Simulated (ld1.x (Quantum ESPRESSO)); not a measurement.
curium (Cm): PAW pseudisation with LDA (PZ), fully relativistic reference atom.

```
Element                 : Cm (Z = 96)
Generator               : ld1.x (Quantum ESPRESSO) 7.5
Type                    : PAW
Functional              : LDA (PZ)
Relativity              : fully relativistic
Frozen core             : [Rn]
Valence charge          : 10
Reference configuration : 5f8 6d0 7s2 7p0
Partial waves           : 7s (bound): rcut 2.45, rcutus 3.05 bohr; 7s channel at 4.3 Ry: rcut 2.45, rcutus 3.05 bohr; 7p (bound, empty): rcut 2.90, rcutus 4.05 bohr; 7p channel at 1.05 Ry: rcut 2.90, rcutus 4.05 bohr; 6d (bound, empty): rcut 3.20, rcutus 3.45 bohr; 6d channel at 0.35 Ry: rcut 3.20, rcutus 3.45 bohr; 5f (bound): rcut 1.40, rcutus 1.65 bohr; 5f channel at 1.2 Ry: rcut 1.40, rcutus 1.65 bohr
Local potential         : all-electron potential smoothed inside 3.50 bohr (lloc = -1)
Core correction         : a·sin(br)/r model core, default radius (ld1.x builds one for every PAW set, though the input has nlcc=.false.)
Augmentation charge     : BESSEL, radius 1.35 bohr
```

Open shells are filled in proportion to 2j + 1 (rel_dist='average').

All-electron outer shells of the reference configuration (LDA (PZ), scalar-relativistic, ld1.x):

| shell | level (eV) | outermost node (bohr) | outermost maximum (bohr) |
| --- | --- | --- | --- |
| 6s | -52.89 | 0.72 | 1.23 |
| 6p | -23.49 | 0.82 | 1.49 |
| 7s | -4.11 | 1.62 | 3.36 |
| 5f | -3.22 | 0.40 | 0.93 |
| 6d | -1.22 | 0.99 | 2.46 |
| 7p | -0.98 | 2.11 | 5.07 |

(1) Is a potential produced?

## Answers

(1) No. ld1.x (Quantum ESPRESSO) 7.5 stopped with "run_pseudo: Errors in PS-KS equation": the pseudo-atom solver did not find the valence states with the expected number of nodes, which is the usual sign of a ghost state. Before that it printed "Warning: n=1, l=0 expected 0 nodes, found 1".

Run time: the calculation behind this lasted 1.4 s of wall time on one thread (processor not recorded).
